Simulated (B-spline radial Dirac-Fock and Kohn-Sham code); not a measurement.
## Energy-loss ionisation edge M1 (3s) of Dy

System: the free dysprosium atom, configuration [Xe] 4f10 6s2. Calculated with a radial atomic solver, using the first Born approximation with generalised oscillator strengths from a Dirac-Hartree-Slater potential (longitudinal and transverse terms; continuum final states only, so no white lines or fine structure). The edge is taken at 2047.0 eV (tabulated value).

Edge shape dσ/dE in barn per eV:

| E − edge (eV) | 80 kV, 50 mrad | 80 kV, 100 mrad | 300 kV, 50 mrad |
| --- | --- | --- | --- |
| 1 | 0.542 | 0.823 | 0.442 |
| 3 | 0.529 | 0.798 | 0.432 |
| 6 | 0.521 | 0.790 | 0.429 |
| 10 | 0.515 | 0.801 | 0.433 |
| 15 | 0.512 | 0.819 | 0.442 |
| 20 | 0.510 | 0.831 | 0.447 |
| 30 | 0.507 | 0.838 | 0.451 |
| 40 | 0.502 | 0.836 | 0.450 |
| 50 | 0.496 | 0.828 | 0.446 |
| 65 | 0.484 | 0.811 | 0.437 |
| 80 | 0.473 | 0.793 | 0.428 |
| 100 | 0.460 | 0.771 | 0.417 |
| 125 | 0.444 | 0.745 | 0.403 |
| 150 | 0.428 | 0.719 | 0.390 |
| 200 | 0.399 | 0.673 | 0.366 |
| 250 | 0.372 | 0.630 | 0.344 |
| 300 | 0.347 | 0.590 | 0.323 |

For the first setting the maximum lies 1 eV above the edge. The intensity 300 eV above the edge is 64 % of the maximum.
